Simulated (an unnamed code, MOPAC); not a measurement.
System: C3H6O, net charge 0, singlet state. SMILES: CCC=O
Coordinates optimised at B3LYP-D3(BJ)/def2-TZVP (unnamed code):
```
C
H 1 1.0974
H 1 1.0974 2 104.64
C 1 1.5046 2 106.76 3 -112.95
O 4 1.2036 1 124.95 2 -124.25
H 4 1.1116 5 120.34 1 -180.00
C 1 1.5207 2 111.77 3 121.15
H 7 1.0900 1 110.90 2 -178.90
H 7 1.0900 8 107.31 1 121.26
H 7 1.0903 8 108.46 9 116.98
```

Property: enthalpy of formation at 298 K, in kcal/mol. Conventions: no spin-orbit coupling; non-relativistic; UHF or UKS for open shells; 6-31G* and kin with 6d, 5d where marked; LANL2DZ all-electron up to Ne; dispersion terms only where a functional's name holds one; 6-311+G** with 5d; valence correlation only. CBS marks a two-point X^-3 extrapolation of the correlation energy; Hartree-Fock from the larger set. [CCSD(T)-MP2]/basis is that difference in the basis named. Ab initio and DFT rows: single points at B3LYP-D3(BJ) geometries (unnamed code), with unscaled harmonic terms from B3LYP/6-31G* (unnamed code) at its own minima, enthalpies of formation by atomisation with measured atoms. Semi-empirical rows: MOPAC heats of formation at their own minima for 298 K.

Measured values: CRC Handbook, as tabulated in the package chemicals; they hold spin-orbit and core effects, anharmonicity and other conformers. 

Value to compare with, the measured value: -44.4 kcal/mol.

```tsv
level	program	enthalpy of formation at 298 K (kcal/mol)	error
MNDO	MOPAC	-47.6	-3.2
HF/3-21G	unnamed code	261.0	305.4
HF/LANL2DZ	unnamed code	271.5	315.9
B3LYP/STO-3G	unnamed code	-177.1	-132.7
B3LYP/6-31G	unnamed code	-10.4	34.0
B3LYP/6-31G*	unnamed code	-41.1	3.3
MP2/STO-3G	unnamed code	-20.4	24.0
MP2/3-21G	unnamed code	89.0	133.4
MP2/6-311+G**	unnamed code	-5.3	39.1
wB97X-V/def2-TZVPD	unnamed code	-43.8	0.6
RI-MP2/CBS(aug-cc-pVTZ,aug-cc-pVQZ)+[CCSD(T)-MP2]/aug-cc-pVTZ	unnamed code	-43.4	1.0
```

Among the 9 habitual levels, HF/LANL2DZ lies farthest from the measured value (315.9 kcal/mol); 7 of 9 lie above it, and their mean absolute error is 110.1 kcal/mol, the median 39.1. One case shows no general order.

The levels are drawn from those run, B3LYP/6-31G* more often than the rest, none by its result; left out are runs that failed, that the program found above a lower state of the same kind, or whose <S^2> lies over 0.5 above the pure value.
